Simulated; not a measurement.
Yb17+, 53 electrons, occupied as [Kr] 4d10 4f7.

All-electron calculation, scalar-relativistic Kohn-Sham, LDA (Slater exchange, Perdew-Wang correlation), spin-polarised, spherical densities, finite nucleus; open shells are filled with parallel spins first (spin-orbit coupling, left out, can overturn this in heavy ions); Fermi nuclear charge, rms radius 5.3108 fm. Program: a radial shooting solver on a logarithmic mesh with Libxc functionals.

Energy parts (hartree):
part                       energy
total                 -13946.7344
kinetic                15199.7451
electron-nucleus      -33508.2915
Hartree                 4630.6723
exchange-correlation    -268.8603

Orbitals (lengths in bohr, moments of r in powers of bohr):
[
 {"orbital": "1s up", "occ.": "1", "eigenvalue (hartree)": "-2263.459", "<r>": "0.01968"},
 {"orbital": "1s down", "occ.": "1", "eigenvalue (hartree)": "-2263.460", "<r>": "0.01968"},
 {"orbital": "2s up", "occ.": "1", "eigenvalue (hartree)": "-396.2898", "<r>": "0.08340"},
 {"orbital": "2s down", "occ.": "1", "eigenvalue (hartree)": "-396.2813", "<r>": "0.08340"},
 {"orbital": "2p up", "occ.": "3", "eigenvalue (hartree)": "-351.2919", "<r>": "0.07417"},
 {"orbital": "2p down", "occ.": "3", "eigenvalue (hartree)": "-351.2858", "<r>": "0.07417"},
 {"orbital": "3s up", "occ.": "1", "eigenvalue (hartree)": "-101.3203", "<r>": "0.2170"},
 {"orbital": "3s down", "occ.": "1", "eigenvalue (hartree)": "-101.1347", "<r>": "0.2167"},
 {"orbital": "3p up", "occ.": "3", "eigenvalue (hartree)": "-87.74727", "<r>": "0.2164"},
 {"orbital": "3p down", "occ.": "3", "eigenvalue (hartree)": "-87.56247", "<r>": "0.2161"},
 {"orbital": "3d up", "occ.": "5", "eigenvalue (hartree)": "-71.15189", "<r>": "0.1962"},
 {"orbital": "3d down", "occ.": "5", "eigenvalue (hartree)": "-71.00797", "<r>": "0.1958"},
 {"orbital": "4s up", "occ.": "1", "eigenvalue (hartree)": "-31.81567", "<r>": "0.4790"},
 {"orbital": "4s down", "occ.": "1", "eigenvalue (hartree)": "-31.48626", "<r>": "0.4795"},
 {"orbital": "4p up", "occ.": "3", "eigenvalue (hartree)": "-27.24511", "<r>": "0.5039"},
 {"orbital": "4p down", "occ.": "3", "eigenvalue (hartree)": "-26.92511", "<r>": "0.5046"},
 {"orbital": "4d up", "occ.": "5", "eigenvalue (hartree)": "-21.22041", "<r>": "0.5291"},
 {"orbital": "4d down", "occ.": "5", "eigenvalue (hartree)": "-20.90789", "<r>": "0.5305"},
 {"orbital": "4f up", "occ.": "7", "eigenvalue (hartree)": "-14.47693", "<r>": "0.5533"},
 {"orbital": "4f down", "occ.": "0", "eigenvalue (hartree)": "-14.15643", "<r>": "0.5572"}
]

The highest occupied level is 4f up at -393.94 eV. The density falls to 0.001 e/bohr^3 at r = 1.64 bohr. Summed over all electrons, <r^2> = 8.929 bohr^2, which gives a Langevin (diamagnetic) susceptibility term of -7.07 x 10^-6 cm^3/mol.

Cost: the calculation behind this took 0.19 s (wall time) on one thread (processor not recorded).
